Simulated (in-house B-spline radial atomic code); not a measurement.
Ionisation energies along the 79-electron series, configuration [Xe] 4f14 5d10 5f1, as differences of self-consistent energies. NIST's values go from ground level to ground level; the uncertainty of those that are theory runs from under 0.1 % in few-electron ions to several per cent in heavy many-electron ones. Computed with an all-electron radial atomic-structure program (B-spline basis): non-relativistic Hartree-Fock, average of the configuration, point nuclei.

For ions that NIST doesn't list, the configuration is carried over from the isoelectronic series.

This level leaves out relativity, spin-orbit splitting included, which matters for heavy ions.

```tsv
ion	configuration after	ionisation energy (eV)	IE/(q+1)² (eV)	-ε less Coulomb ΔSCF (eV)	tabulated value (eV)	tabulated kind	computed minus tabulated (eV)
Lr24+	[Xe] 4f14 5d10	561.5	0.8984	0.91933	560	tabulated theory	1.5
Rf25+	[Xe] 4f14 5d10	601.8	0.89018	0.93714	-	-	-
Db26+	[Xe] 4f14 5d10	643.2	0.88229	0.95414	-	-	-
Sg27+	[Xe] 4f14 5d10	685.8	0.87473	0.97037	-	-	-
Bh28+	[Xe] 4f14 5d10	?	?	?	-	-	-
Hs29+	[Xe] 4f14 5d10	774.5	0.86051	1.0008	-	-	-
Mt30+	[Xe] 4f14 5d10	820.5	0.85383	1.0151	-	-	-
Ds31+	[Xe] 4f14 5d10	?	?	?	-	-	-
Rg32+	[Xe] 4f14 5d10	916.1	0.84125	1.0421	-	-	-
Cn33+	[Xe] 4f14 5d10	965.6	0.83532	1.0548	-	-	-
Fl35+	[Xe] 4f14 5d10	1068.1	0.82413	1.079	-	-	-
Mc36+	[Xe] 4f14 5d10	1121.0	0.81885	1.0904	-	-	-
Lv37+	[Xe] 4f14 5d10	?	?	?	-	-	-
Ts38+	[Xe] 4f14 5d10	1230.3	0.80884	1.1123	-	-	-
Og39+	[Xe] 4f14 5d10	1286.6	0.80411	1.1226	-	-	-
```

Problem. Fill in the row of Bh28+.

Solution. ionisation energy (eV): 729.5; IE/(q+1)² (eV): 0.86747; -ε less Coulomb ΔSCF (eV): 0.98591.

Problem. Fill in the row of Ds31+.

Solution. ionisation energy (eV): 867.8; IE/(q+1)² (eV): 0.84742; -ε less Coulomb ΔSCF (eV): 1.0289.

Problem. Fill in the row of Lv37+.

Solution. ionisation energy (eV): 1175.1; IE/(q+1)² (eV): 0.81375; -ε less Coulomb ΔSCF (eV): 1.1015.

Cost: 30 timed runs behind this took 0.06 to 0.24 s of wall time each (median 0.11 s), on one thread (processor not recorded).
